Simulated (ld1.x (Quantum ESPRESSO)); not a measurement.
# Reading a pseudo-wave (U (Z = 92))

Columns: radius, all-electron u(r) and pseudo u(r) of the 6p shell (level -25.30 eV) of uranium in the configuration [Xe] 4f14 5d10 5f2 6s2 6p6 6d2 7s2 7p0; PBE, scalar-relativistic, TM scheme, ld1.x (Quantum ESPRESSO) 7.5.

```csv
r (bohr),all-electron,pseudo
0.173,0.0216,0.0250
0.345,0.1660,0.0964
0.518,-0.3993,0.2063
0.690,-0.4153,0.3402
0.862,-0.0542,0.4824
1.035,0.3557,0.6166
1.208,0.6595,0.7263
1.380,0.8298,0.7997
1.553,0.8912,0.8319
1.725,0.8761,0.8232
1.898,0.8148,0.7799
2.070,0.7304,0.7120
2.242,0.6379,0.6302
2.415,0.5463,0.5439
2.588,0.4613,0.4608
2.760,0.3858,0.3858
2.932,0.3202,0.3202
3.105,0.2637,0.2637
3.278,0.2161,0.2161
3.450,0.1766,0.1766
3.623,0.1436,0.1436
3.795,0.1166,0.1166
3.968,0.0943,0.0943
4.140,0.0762,0.0762
4.312,0.0615,0.0615
4.485,0.0494,0.0494
```

Problem. How many radial nodes do the two functions have?

Solution. The all-electron 6p function has n − l − 1 = 4 (the table is too coarse to show those close to the nucleus); the pseudo-wave has 0, since the states of the same l below it are removed with the core.

Problem. At about which radius was the pseudo-wave matched?

Solution. 3.00 bohr. The columns agree to 0.0005 from 2.76 bohr on; several derivatives are matched, so the curves merge somewhat inside the radius.

Problem. Is the pseudo-wave norm-conserving?

Solution. Yes: the TM scheme keeps the norm inside the radius equal to the all-electron one, which fixes the energy derivative of the logarithmic derivative at the level.

Run time: the run behind this took 4.6 s of wall time on one thread (processor not recorded).
